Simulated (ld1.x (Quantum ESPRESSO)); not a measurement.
**Building the RRKJ potential for caesium (PBE, scalar-relativistic).**

The input file (ld1.x (Quantum ESPRESSO) 7.5):

```
&input
   title='Cs', zed=55., rel=1, dft='PBE', iswitch=3,
   config='[Xe] 5d0 6s1 6p0',
   nld=3, rlderiv=4.55, eminld=-2.0, emaxld=5.0, deld=0.02
 /
 &inputp
   pseudotype=2, tm=.false., rho0=0.001, lloc=-1, rcloc=3.65,
   nlcc=.false.,
   file_pseudopw='Cs.UPF', file_wfcaegen='ae.wfc', file_wfcncgen='nc.wfc', file_beta='beta', file_chi='chi'
 /
3
6S  1  0   1.00   0.00  4.20  4.20  0.0
6P  2  1   0.00   0.00  3.80  3.80  0.0
5D  3  2   0.00   0.00  4.00  4.00  0.0
 &test
   configts(1)='5d0 6s1 6p0'
 /
```

Command:

```bash
ld1.x < Cs.in > Cs.out
```

Resulting log (shortened: banner, matrices, multipoles, cross overlaps and the repeated all-electron block are left out):

```
[... start of the log left out ...]

     s(1S/1S) =  1.000000  <r> =   0.0261  <r2> =    0.0009  r(max) =   0.0169
     s(2S/2S) =  1.000000  <r> =   0.1121  <r2> =    0.0148  r(max) =   0.0947
     s(2P/2P) =  1.000000  <r> =   0.0982  <r2> =    0.0118  r(max) =   0.0765
     s(3S/3S) =  1.000000  <r> =   0.2990  <r2> =    0.1022  r(max) =   0.2739
     s(3P/3P) =  1.000000  <r> =   0.2970  <r2> =    0.1023  r(max) =   0.2672
     s(4S/4S) =  1.000000  <r> =   0.6947  <r2> =    0.5447  r(max) =   0.6409
     s(4P/4P) =  1.000000  <r> =   0.7394  <r2> =    0.6221  r(max) =   0.6738
     s(3D/3D) =  1.000000  <r> =   0.2736  <r2> =    0.0884  r(max) =   0.2215
     s(5S/5S) =  1.000000  <r> =   1.7413  <r2> =    3.4190  r(max) =   1.5375
     s(5P/5P) =  1.000000  <r> =   2.0872  <r2> =    4.9775  r(max) =   1.7863
     s(4D/4D) =  1.000000  <r> =   0.8366  <r2> =    0.8151  r(max) =   0.7172
     s(5D/5D) =  1.000000  <r> =   6.2222  <r2> =   50.4685  r(max) =   3.5084
     s(6S/6S) =  1.000000  <r> =   5.6889  <r2> =   36.9488  r(max) =   4.7954
     s(6P/6P) =  1.000000  <r> =   8.0986  <r2> =   75.1784  r(max) =   6.7205

     ------------------------ End of All-electron run ------------------------

     --------------------- Generating NC pseudopotential ---------------------

      Generating local potential from pseudized AE potential:
      Matching radius rcloc =   3.6500

      Local pseudo, rcloc= 3.642 Estimated cut-off energy=     1.86 Ry
     Message from routine compute phi:
     negative determinant

      ld=   0.104109 f2ae  0.103205 faenor  0.249580
           0        1252        1251   101.25750379210916

 %%%%%%%%%%%%%%%%%%%%%%%%%%%%%%%%%%%%%%%%%%%%%%%%%%%%%%%%%%%%%%%%%%%%%%%%%%%%%%
     Error in routine compute_chi (1):
     n is too large
 %%%%%%%%%%%%%%%%%%%%%%%%%%%%%%%%%%%%%%%%%%%%%%%%%%%%%%%%%%%%%%%%%%%%%%%%%%%%%%

     stopping ...
```

The run stopped because the Bessel-function wave could not be built (negative determinant in compute_phi), and the routine for χ then failed on it.

The run took about 0.65 s on one core of a shared server CPU.
